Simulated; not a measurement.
Reactions of `F[CH]([AlH2])[SiH3]`.

Computed with an electronic-structure code on PBE0-D4/def2-TZVP structures; ΔE is electronic, products minus reactants. CCSD(T)/CBS is the MP2 limit (def2-TZVPP, def2-QZVPP) plus CCSD(T) − MP2 in def2-TZVPP, frozen cores. This one scheme is used for every species, atoms too. Open shells (•) are unrestricted, without spin–orbit coupling. Spin–orbit coupling would lower the free atoms: a little for Al, C, F, Si. For Br outer-core shells are correlated without core-valence functions, so the limit isn't a true one: a few kJ/mol of doubt a bond, and 10 to 20 or more in all where bonds break to atoms. Scalar relativity is left out up to krypton. One conformer a species, not always the lowest. Close contacts that the SMILES don't draw, and that count in the energies: Al···F 1.96 Å in `F[CH](F)[AlH2]`.

Order these by ΔE at CCSD(T)/CBS, lowest first. (Estimate.)
A. `F[CH]([AlH2])[SiH3]` + `C#C[SiH3]` → `C#C[SiH2][CH](F)[AlH2]` + SiH₄
B. `F[CH]([AlH2])[SiH3]` + `[OH][Al]([OH])[Br]` → `[OH][Al]([Br])[O][SiH3]` + `F[CH2][AlH2]`
C. `F[CH]([AlH2])[SiH3]` + `O[BH][AlH2]` → `[AlH2][BH]O[SiH3]` + `F[CH2][AlH2]`
D. `F[CH]([AlH2])[SiH3]` + H₂ → `[AlH2][CH2][SiH3]` + H–F
E. `F[CH]([AlH2])[SiH3]` → `F[SiH2][CH2][AlH2]`
F. `F[CH]([AlH2])[SiH3]` → Al• + C• + F• + 6 H• + Si•
G. `F[CH]([AlH2])[SiH3]` + `FBOCF` → `FBOC[SiH3]` + `F[CH](F)[AlH2]`

E (-281.4 kJ/mol), D (-162.0 kJ/mol), B (-114.3 kJ/mol), C (-87.9 kJ/mol), A (-23.8 kJ/mol), G (+10.0 kJ/mol), F (+3040.5 kJ/mol).

Largest T1 diagnostic: 0.018, for Al•.

Wall times of runs on species here (2 to 10 atoms): CCSD(T)/def2-QZVPP single point (3 runs), 0.15 to 12 s each on 2 threads; PBE0-D4/def2-TZVP vibrational analysis (14 runs), 0.15 s to 3 min each on 2 to 4 threads. They ran on various AMD EPYC, Arm Neoverse and Intel Xeon processors (where recorded). Some hosts were shared, so the times are rough. The program was a development build.
